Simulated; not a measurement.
Input (r2SCANh/def2-TZVPD):

Input:
```yaml
crystal:
  periodic: [false, false, false]
  atoms:
    - {symbol: Hf, position_ang: [-0.04800939, -0.15316092, -0.06760638]}
    - {symbol: F, position_ang: [1.79444303, 0.02377712, -0.13166984]}
    - {symbol: F, position_ang: [-0.59691384, -0.03390984, 1.69719535]}
    - {symbol: F, position_ang: [-0.81345410, 1.23542009, -1.02467444]}
basis:
  gaussian:
    orbitals: def2-TZVPD
hamiltonian:
  xc: {name: r2SCANh}
total_charge: 1
output: {forces: true}
```

Output:

```
Functional definition: r2SCANh
integrals: 0.08 GiB planned
958 factors; their error is unknown
mean field: 0.66 GiB planned
mean field evaluation 1: about -9434.5483 eV, gradient 1.2e2 eV
mean field evaluation 2: about -9123.5635 eV, gradient 4.2e2 eV
mean field evaluation 4: about -9455.3314 eV, gradient 9.7e0 eV
mean field evaluation 8: about -9455.5267 eV, gradient 1.6e-1 eV
mean field evaluation 16: about -9455.5267 eV, gradient 3.6e-6 eV
mean field -9455.52672146 eV, -347.4841978273 hartree, gradient 2.9e-6 eV, S^2 0.000000; 0 other end points of the search recorded, 0 dependent functions left out
the calculation of the forces begins
reference -9455.52674047 eV, -347.4841985260 hartree; 19, 19 occupied and 144, 144 virtual orbitals, 958 factors
Total energy: -9455.52674047 eV, -347.4841985260 hartree
Atom 0 at    -0.048009    -0.153161    -0.067606 Å, force     0.070629     0.226425     0.099494 eV/Å
Atom 1 at     1.794443     0.023777    -0.131670 Å, force    -0.279212    -0.016300     0.014491 eV/Å
Atom 2 at    -0.596914    -0.033910     1.697195 Å, force     0.087477    -0.007454    -0.265946 eV/Å
Atom 3 at    -0.813454     1.235420    -1.024674 Å, force     0.121106    -0.202671     0.151961 eV/Å
Dipole moment:    -0.277565    -0.885485    -0.390864 e Å
```
